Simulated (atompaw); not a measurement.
PBE PAW (atompaw) dataset for phosphorus (P), scalar-relativistic all-electron reference.

atompaw 4.2.0.5 input, output lines left out:

```
P 15
GGA-PBE scalarrelativistic loggrid 1500 logderivrange -5 5 251
3 3 0 0 0 0
3 1 0
0 0 0
c
c
v
c
v
2
1.65 1.60 1.60 1.30
y
-2.45
n
y
2.2
n
y
0.05
n
custom polynom gramschmidtortho sinc
3 1 vpsmatchnc
1.65
1.45
1.65
1.65
1.40
```

All-electron outer shells of the reference configuration (PBE, scalar-relativistic, ld1.x):

```tsv
shell	level (eV)	outermost node (bohr)	outermost maximum (bohr)
3s	-45.61	0.65	1.48
3p	-35.35	0.63	1.60
```

(1) Estimate the cutoffs (Ry, on a coarse ladder) from which the occupation-weighted sum of valence levels, in a spherical-Bessel basis at the reference potential, stays within 10 and 1 mRy of its value at 400 Ry.

(2) Does the potential have ghost states?

(3) Is the overlap operator S = 1 + Σ q|β⟩⟨β| positive definite (Bessel basis up to 400 Ry)?

## Answers

(1) 18 Ry and 21 Ry.

(2) No extra level below or beside the all-electron valence levels (s, p, d, f tested).

(3) Yes: its lowest eigenvalue is 0.06 (s channel).

The atompaw run behind this took 0.86 s (wall time) on one thread (processor not recorded).
